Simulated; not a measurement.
The gradient vanishes at this geometry of CSi3.

```xyz
4

Si     0.2244    -0.8544     1.5538
Si     1.2316     0.0002    -0.4712
Si    -0.8702     0.8543    -1.3069
C     -0.5860    -0.0001     0.2241
```
Charge 0, spin multiplicity 1.

### Question
A frequency calculation with frozen-core MP2/def2-TZVP, restricted follows. What does it show?

### Answer
Minimum. Vibrational wavenumbers (cm⁻¹): 180, 312, 384, 503, 663, 1128. The multiplicity was held at 1; other spin states were not compared, and one may lie lower.
